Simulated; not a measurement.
C6H9BClNSi (`BN([SiH2]Cl)c1ccccc1`) from Hartree–Fock to CCSD(T)

```xyz
19

B    -0.5442    2.0547    1.4048
N     0.3228    1.0848    0.8709
Si    2.0520    1.2379    1.0328
Cl    2.8800    1.7096   -0.7844
C    -0.1675    0.0068    0.0714
C    -0.8438    0.2736   -1.1120
C    -1.3224   -0.7695   -1.8877
C    -1.1193   -2.0840   -1.4950
C    -0.4376   -2.3499   -0.3174
C     0.0381   -1.3097    0.4652
H    -0.0748    2.9658    2.0211
H    -1.7222    1.9421    1.2379
H     2.6498   -0.0501    1.4438
H     2.3374    2.3248    1.9869
H    -0.9849    1.3031   -1.4188
H    -1.8510   -0.5522   -2.8087
H    -1.4907   -2.8986   -2.1053
H    -0.2788   -3.3739    0.0004
H     0.5571   -1.5154    1.3941
```

Charge 0, multiplicity 1. All single points use the PBE0-D4/def2-TZVP geometry. It is one conformer, not always the lowest. Frozen core, restricted reference. CBS rows extrapolate triple and quadruple zeta; past MP2 they add the triple-zeta difference.

```json
{"basis": "def2-SVP", "HF (Eh)": "-1059.65712", "MP2 corr.": "?", "CCSD corr.": "-1.33140", "(T)": "-0.05212", "CCSD(T) total": "?"}
{"basis": "def2-TZVPP", "HF (Eh)": "?", "MP2 corr.": "-1.55866", "CCSD corr.": "-1.61816", "(T)": "-0.08096", "CCSD(T) total": "?"}
{"basis": "def2-QZVPP", "HF (Eh)": "-1060.29674", "MP2 corr.": "-1.66767", "CCSD corr.": "–", "(T)": "–", "CCSD(T) total": "–"}
{"basis": "CBS(def2)", "HF (Eh)": "?", "MP2 corr.": "-1.74842", "CCSD corr.": "?", "(T)": "as TZ", "CCSD(T) total": "?"}
```

Question: Fill in the withheld values. (Estimate.)

Answer: Computed: def2-SVP MP2 corr.: -1.25523; def2-SVP CCSD(T) total: -1061.04064; def2-TZVPP HF (Eh): -1060.26145; def2-TZVPP CCSD(T) total: -1061.96057; CBS(def2) HF (Eh): -1060.30160; CBS(def2) CCSD corr.: -1.80792; CBS(def2) CCSD(T) total: -1062.19048.

Wall-clock times of runs on this molecule (19 atoms): PBE0-D4/def2-SVP single point, 3.8 s on 4 threads; CCSD(T)/def2-SVP single point, 6.5 s on one NVIDIA H100 GPU, with 4 threads; MP2/def2-QZVPP single point, 12 s on one NVIDIA H100 GPU, with 4 threads; CCSD(T)/def2-TZVPP single point, 54 s on one NVIDIA H100 GPU, with 4 threads. The processor was AMD EPYC 7R13. The hosts and some GPUs were shared, so the times are rough. The program was a development build.
